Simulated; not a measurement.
Species: At77+. Configuration: [He] 2s2 2p4. Calculated with a radial shooting solver on a logarithmic mesh with Libxc functionals: scalar-relativistic Kohn-Sham, SCAN, spin-polarised, spherical densities, finite nucleus; open shells are filled with parallel spins first (spin-orbit coupling, left out, can overturn this in heavy ions); meta-GGA in the generalised Kohn-Sham scheme; Fermi nuclear charge, rms radius 5.5391 fm.

Normalised radial functions P(r) = r R(r), r in bohr:

r,2s up,2s down,2p up
0.0005925,0.6638,0.6624,0.0130
0.0006522,0.7119,0.7104,0.0153
0.0007122,0.7586,0.7570,0.0176
0.000784,0.8125,0.8108,0.0206
0.000863,0.8695,0.8677,0.0241
0.0009424,0.9245,0.9226,0.0278
0.001037,0.9877,0.9856,0.0325
0.001142,1.0541,1.0519,0.0379
0.001257,1.1237,1.1213,0.0443
0.001373,1.1902,1.1877,0.0512
0.001511,1.2655,1.2629,0.0598
0.001663,1.3437,1.3408,0.0699
0.001816,1.4174,1.4144,0.0806
0.001999,1.4998,1.4966,0.0942
0.0022,1.5837,1.5803,0.1100
0.002403,1.6614,1.6579,0.1268
0.002645,1.7462,1.7425,0.1479
0.002911,1.8302,1.8263,0.1726
0.003205,1.9121,1.9080,0.2012
0.0035,1.9841,1.9798,0.2314
0.003852,2.0578,2.0534,0.2694
0.00424,2.1246,2.1199,0.3133
0.00463,2.1778,2.1730,0.3595
0.005097,2.2247,2.2199,0.4171
0.00561,2.2574,2.2525,0.4834
0.006127,2.2722,2.2672,0.5525
0.006744,2.2686,2.2635,0.6380
0.007423,2.2409,2.2358,0.7353
0.008171,2.1853,2.1803,0.8455
0.008923,2.1065,2.1015,0.9586
0.009822,1.9865,1.9817,1.0963
0.01081,1.8275,1.8229,1.2495
0.01181,1.6446,1.6403,1.4041
0.013,1.4021,1.3982,1.5883
0.01431,1.1132,1.1097,1.7884
0.01562,0.8072,0.8040,1.9850
0.0172,0.4291,0.4267,2.2127
0.01893,0.0075,0.0066,2.4513
0.02083,-0.4515,-0.4518,2.6967
0.02275,-0.8984,-0.8978,2.9235
0.02504,-1.4047,-1.4032,3.1673
0.02757,-1.9172,-1.9151,3.3999
0.0301,-2.3791,-2.3762,3.5960
0.03314,-2.8573,-2.8529,3.7824
0.03648,-3.2884,-3.2830,3.9298
0.03983,-3.6248,-3.6197,4.0220
0.04384,-3.9101,-3.9054,4.0669
0.04826,-4.0941,-4.0898,4.0458
0.05312,-4.1645,-4.1611,3.9533
0.05801,-4.1239,-4.1216,3.8040
0.06386,-3.9661,-3.9653,3.5727
0.07029,-3.6991,-3.6999,3.2768
0.07676,-3.3732,-3.3754,2.9587
0.08449,-2.9518,-2.9554,2.5752
0.093,-2.4901,-2.4947,2.1720
0.1016,-2.0581,-2.0632,1.8027
0.1118,-1.6050,-1.6103,1.4186
0.1231,-1.1951,-1.2003,1.0710
0.1355,-0.8463,-0.8508,0.7722
0.1479,-0.5878,-0.5915,0.5475
0.1628,-0.3730,-0.3758,0.3569
0.1792,-0.2217,-0.2237,0.2190
0.1957,-0.1293,-0.1306,0.1320
0.2154,-0.0666,-0.0674,0.0709

2s up: eigenvalue -25171 eV, 1 radial node at r = 0.0190 bohr, <r> = 0.0628 bohr, 90 % of the charge inside 0.0975 bohr. 2s down: eigenvalue -25089 eV, 1 radial node at r = 0.0190 bohr, <r> = 0.0629 bohr, 90 % of the charge inside 0.0976 bohr. 2p up: eigenvalue -22656 eV, 0 radial nodes, <r> = 0.0571 bohr, 90 % of the charge inside 0.0927 bohr.

Cost: the calculation behind this took 0.1 s of wall time on one thread (processor not recorded).
